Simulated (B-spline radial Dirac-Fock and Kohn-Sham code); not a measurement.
## Form factor and incoherent scattering function of Sg⁹⁹⁺

System: Sg⁹⁹⁺, [He] 2s2 2p3 (predicted ground configuration).

Input of the calculation (task.json; shells as n, l, electrons):

```json
{"items": [{
  "Z": 106,
  "q": 99,
  "cfg": [[1, 0, 2], [2, 0, 2], [2, 1, 3]],
  "A": 269,
  "rrms": 5.9666,
  "do": ["scatter"],
  "s": [0.0, 0.05, 0.1, 0.15, 0.2, 0.25, 0.3, 0.35, 0.4, 0.45, 0.5, 0.6, 0.7, 0.8, 0.9, 1.0, 1.1, 1.2, 1.4, 1.6, 1.8, 2.0, 2.5, 3.0, 3.5, 4.0, 5.0, 6.0],
  "pz": [0, 0.1, 0.2, 0.3, 0.4, 0.5, 0.6, 0.8, 1.0, 1.2, 1.4, 1.6, 1.8, 2.0, 2.5, 3.0, 4.0, 5.0, 7.0, 10.0, 15.0, 20.0, 30.0, 40.0, 60.0, 100.0],
  "hv_scatter": [8047.8, 10000, 17479.3, 20000, 30000, 50000, 100000, 1000000]
}]}
```

Launch: `python xray_run.py task.json out`

Level of theory: configuration-average Dirac-Fock orbitals; an atomic code on a B-spline grid. f₀ is the Fourier transform of the spherical electron density, S the Waller-Hartree incoherent function, and s = sin θ/λ.

```csv
s (Å⁻¹),f₀,S
0,7.000,0.000
0.05,7.000,0.000
0.1,6.999,0.001
0.15,6.998,0.003
0.2,6.997,0.005
0.25,6.995,0.007
0.3,6.992,0.011
0.35,6.989,0.015
0.4,6.986,0.019
0.45,6.983,0.024
0.5,6.979,0.030
0.6,6.969,0.043
0.7,6.958,0.058
0.8,6.945,0.075
0.9,6.931,0.095
1,6.915,0.117
1.1,6.897,0.142
1.2,6.878,0.168
1.4,6.835,0.227
1.6,6.785,0.294
1.8,6.730,0.369
2,6.669,0.451
2.5,6.494,0.683
3,6.289,0.950
3.5,6.060,1.241
4,5.813,1.548
5,5.283,2.178
6,4.739,2.787
```

f₀ starts at the number of electrons, 7. The sum of ⟨r²⟩ over the electrons is 0.01166 bohr².
